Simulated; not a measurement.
`F[SiH](F)[SiH](Cl)Cl` + `BN` → `BN[SiH](F)F` + dichlorosilane at 600 K and 1 bar (cleavage of the Si–Si bond).

Computed with an electronic-structure code on PBE0-D4/def2-TZVP structures; ΔE is electronic, products minus reactants. CBS: MP2 limit from def2 TZ/QZ plus the TZ coupled-cluster correction, frozen cores. This one scheme is used for every species. Each species was taken in one conformer, which may not be the lowest.

| species | CCSD(T)/CBS energy (Eh) | H − E (kJ/mol) | S (J/(mol·K)) |
| --- | --- | --- | --- |
| `F[SiH](F)[SiH](Cl)Cl` | -1698.73569 | 138.8 | 494.7 |
| `BN` | -81.93499 | 155.9 | 270.2 |
| `BN[SiH](F)F` | -570.77155 | 197.4 | 419.0 |
| `Cl[SiH2]Cl` | -1209.93203 | 89.5 | 338.0 |

H − E and S are ideal-gas, rigid-rotor, harmonic terms from PBE0-D4/def2-TZVP, for one conformer and one mirror image of each species. 1 Eh = 2625.50 kJ/mol, R = 8.31446 J/(mol·K).

**Question.** By hand: ΔE, ΔH, ΔS and ΔG.

**Answer.** ΔE = (-570.77155) + (-1209.93203) − (-1698.73569) − (-81.93499) = -0.03290 Eh = -86.4 kJ/mol. Δ(H − E) = 197.4 + 89.5 − 138.8 − 155.9 = -7.8, so ΔH = -94.2 kJ/mol. ΔS = 419.0 + 338.0 − 494.7 − 270.2 = -7.9 J/(mol·K). ΔG = -94.2 − 600 × (-7.9)/1000 = -89.5 kJ/mol.

**Question.** By hand: the equilibrium constant, and the temperature at which ΔG would vanish if ΔH and ΔS stayed fixed.

**Answer.** log₁₀ K = −ΔG/(RT ln 10) = 7.8. ΔG = 0 at ΔH/ΔS = 11924 K, far beyond where these terms or the molecules hold.

The number of gas molecules stays the same, so ΔS is small and ΔH decides. A doubt of 5 kJ/mol in ΔE shifts log₁₀ K by 0.4 here. Other conformers and mirror images would add mixing entropy, several J/(mol·K) or more a flexible species. Modes under 60 cm⁻¹, often nearly free rotors, make the harmonic entropy too high. These are equilibria of isolated gas molecules and say nothing of rates. Largest T1 diagnostic: 0.012 (customary marks: 0.02 for closed shells, 0.045 for open ones).

Wall-clock times of runs on species here (5 to 9 atoms): PBE0-D4/def2-TZVP relaxation (4 runs), 3.3 to 32 s each; PBE0-D4/def2-TZVP vibrational analysis (4 runs), 9 s to 2.2 min each. They ran on 2 to 4 threads of Intel Xeon Platinum 8488C (where recorded). Some hosts were shared with other jobs. The program was a development build.
